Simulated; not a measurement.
Reaction: BaCl2 (SMILES [Ba]([Cl])[Cl]) → BaCl2+ (parent SMILES [Ba]([Cl])[Cl], doublet) + e-
Each species at its own B3LYP-D3(BJ)/def2-TZVP minimum.

Total energies in hartree. Open shells are spin-unrestricted; no spin-orbit coupling. Correlated methods leave the cores frozen (noble-gas shells, and filled d and f shells in the p block). Past Kr the def2 sets carry scalar-relativistic core potentials. The UHF reference of BaCl2+ (parent SMILES [Cl][Ba][Cl], doublet) is spin-contaminated (<S^2> up to 0.03 over the pure value in the sets run). The spin of BaCl2+ (parent SMILES [Cl][Ba][Cl], doublet) was assumed, and the state is the lowest solution found for it.

```tsv
species	HF/def2-TZVPP	CCSD(T)/def2-TZVPP	HF/def2-QZVPP	CCSD(T)/def2-QZVPP	CCSDT(Q)/def2-TZVPP
1: BaCl2 (SMILES [Ba]([Cl])[Cl])	-944.33485	-944.78579	-944.36555	-944.86456	-944.78726
2: BaCl2+ (parent SMILES [Ba]([Cl])[Cl], doublet)	-944.02785	-944.46469	-944.05900	-944.53924	-944.46684
```

Problem. Work out the adiabatic ionisation energy (electronic) in eV: take Hartree-Fock from def2-QZVPP, extrapolate the CCSD(T) correlation energy as X^-3 (X = 3, 4), and add CCSDT(Q) - CCSD(T) in def2-TZVPP. 1 hartree = 27.211 eV.

Solution. 
Species 1: correlation (64·(-0.49901) - 27·(-0.45094))/37 = -0.53409; step -0.00147; E1 = -944.36555 + (-0.53409) + (-0.00147) = -944.90111
Species 2: correlation (64·(-0.48024) - 27·(-0.43684))/37 = -0.51191; step -0.00215; E2 = -944.05900 + (-0.51191) + (-0.00215) = -944.57306
-1·E1 +1·E2 = 0.32805 hartree = 8.93 eV.
